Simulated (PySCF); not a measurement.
# Telling isomers of C₉H₉FN₂ apart by NMR

- NMR shieldings at PBE0/pcSseg-1/GIAO
- GFN2-xTB geometry
- code: PySCF 2.14
- a single conformation, one averaged value for each set of equivalent atoms, relativity neglected, isolated molecule

References, each an isolated molecule treated in the same way: $^{1}$H (31.72 ppm) and $^{13}$C (186.93 ppm) vs TMS. Splittings of carbon signals by F and P are missing where no couplings were computed. Where no couplings were computed, multiplicities follow the n + 1 count of equivalent neighbours, and m marks all less simple cases (inequivalent or close neighbours, rings, F or P nearby). Shifts are as computed. Against solution values, carbons near 30 ppm lie about +3 ppm off and those near 130 ppm about +5 ppm. Of 1211 compounds with measured shifts, 218 miss one by over three times the rms of a fit or turn the order of signals round; such compounds aren't used in these exercises.

(1) Tabulate the signals of `CCn1ncc2cc(F)ccc21`, `CCc1cn2c(F)cccc2n1`, `N#C[C@@H]1CCC[C@@H]2[C@@H](C#N)[C@]12F`, `CN(C)[C@]12C=C(F)[C@]3(C#N)[C@H]1[C@@H]32`, `Fc1cccc(N2CCC=N2)c1`, `Fc1ccccc1N1CCC=N1` and their relative energies.

(2) What is the quickest way to tell N#C[C@@H]1CCC[C@@H]2[C@@H](C#N)[C@]12F from Fc1cccc(N2CCC=N2)c1?

(3) What is the quickest way to tell CCn1ncc2cc(F)ccc21 from CCc1cn2c(F)cccc2n1?

(4) What is the quickest way to tell CCc1cn2c(F)cccc2n1 from Fc1ccccc1N1CCC=N1?

Answers

(1) 
| SMILES | carbon types | δC | δH | E rel. (kcal/mol) |
| --- | --- | --- | --- | --- |
| CCn1ncc2cc(F)ccc21 | 3×C 4×CH 1×CH2 1×CH3 | 167.2, 139.7, 135.6, 131.7, 119.7, 113.0, 111.3, 47.2, 17.7 | 8.01 (m, 1H), 7.70 (m, 1H), 7.54 (m, 1H), 7.45 (m, 1H), 4.59 (q, 2H), 1.42 (t, 3H) | 5.8 |
| CCc1cn2c(F)cccc2n1 | 3×C 4×CH 1×CH2 1×CH3 | 159.3, 158.2, 151.7, 128.3, 119.3, 105.3, 98.2, 27.7, 20.3 | 7.70 (d, 1H), 7.43 (m, 1H), 7.40 (m, 1H), 6.70 (m, 1H), 2.93 (q, 2H), 1.36 (t, 3H) | 0.0 |
| N#C[C@@H]1CCC[C@@H]2[C@@H](C#N)[C@]12F | 3×C 3×CH 3×CH2 | 124.6, 120.9, 83.7, 32.8, 32.0, 30.1, 25.2, 18.5, 14.5 | 3.54 (m, 1H), 2.09 (m, 1H), 1.99 (m, 1H), 1.86 (m, 1H), 1.80 (m, 1H), 1.54 (m, 1H), 1.50 (m, 1H), 1.49 (m, 1H), 1.13 (m, 1H) | 39.9 |
| CN(C)[C@]12C=C(F)[C@]3(C#N)[C@H]1[C@@H]32 | 4×C 3×CH 2×CH3 | 178.7, 118.3, 99.5, 64.1, 63.8, 45.0, 25.4 | 5.29 (m, 1H), 4.58 (s, 2H), 2.33 (s, 6H) | 98.8 |
| Fc1cccc(N2CCC=N2)c1 | 2×C 5×CH 2×CH2 | 173.9, 148.1, 138.9, 136.2, 114.1, 109.7, 99.8, 45.9, 36.3 | 7.73 (d, 1H), 7.48 (m, 1H), 6.71 (m, 1H), 6.55 (t, 1H), 6.07 (m, 1H), 3.67 (m, 2H), 3.06 (m, 2H) | 24.7 |
| Fc1ccccc1N1CCC=N1 | 2×C 5×CH 2×CH2 | 155.3, 137.8, 135.1, 130.6, 123.0, 122.7, 122.3, 48.4, 37.2 | 8.09 (m, 1H), 7.32 (m, 1H), 7.29 (m, 1H), 6.89 (m, 1H), 6.48 (t, 1H), 4.16 (m, 2H), 3.01 (m, 2H) | 28.6 |

Energies are electronic energies at PBE0/pcSseg-1 on these geometries, without zero-point or thermal terms, each for the one conformer computed, which needn't be the lowest.

(2) Both give the same number of carbon signals, but DEPT or the intensities differ. The first has a three-membered-ring carbon (C) at 83.7 ppm, the second a C=N carbon (CH) at 138.9 ppm. Their most deshielded carbons lie at 124.6 and 173.9 ppm. In the proton spectra the most deshielded non-exchanging signals are 3.54 (m, 1H) and 7.73 (d, 1H).

(3) Both give the same number of carbon signals, with the same numbers of each carbon type, so the positions decide. The first has a ring-fusion aromatic carbon (C) at 131.7 ppm, the second an sp3 CH2 on an aromatic ring at 27.7 ppm. Their most deshielded carbons lie at 167.2 and 159.3 ppm.

(4) Both give the same number of carbon signals, but DEPT or the intensities differ. The first has a methyl carbon (CH3) at 20.3 ppm, the second an sp3 CH2 bonded to N at 48.4 ppm. Their most deshielded carbons lie at 159.3 and 155.3 ppm.

Timing: 6 timed runs behind this (PBE0/pcSseg-1 NMR shielding; inputs of 21 atoms) needed 52 s to 2.8 min of wall time each (median 86 s), on one thread of Arm Neoverse N1 or Arm Neoverse V2 (where recorded). Some hosts were shared with other jobs.
